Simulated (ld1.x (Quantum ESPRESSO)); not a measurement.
## Au (Z = 79): RRKJ pseudisation with PW91, fully relativistic reference atom.

Au (Z = 79), norm-conserving RRKJ (Kleinman–Bylander form), made with ld1.x (Quantum ESPRESSO) 7.5 (PW91, fully relativistic). Core [Kr] 4d10, reference 4f14 5s2 5p6 5d10 6s1 6p0. Waves: 5s (bound): rc 1.25 bohr; 5p (bound): rc 1.25 bohr; 5d (bound): rc 2.05 bohr; 4f (bound): rc 0.75 bohr. Local part: all-electron potential smoothed inside 1.80 bohr (lloc = -1). Core correction: none. rho0 = 0.001.

Open shells are filled in proportion to 2j + 1 (rel_dist='average').

Occupied shells without a wave of their own: 6s. They enter only through the test configuration that unscreens the potential.

(1) Does this generation succeed?

Results:

(1) No. ld1.x (Quantum ESPRESSO) 7.5 stopped with "run_pseudo: Errors in PS-KS equation": the pseudo-atom solver did not find the valence states with the expected number of nodes, which is the usual sign of a ghost state. Before that it printed "Warning: n=2, l=0 expected 1 nodes, found 2".

Cost: the calculation behind this lasted 0.8 s of wall time on one thread (processor not recorded).
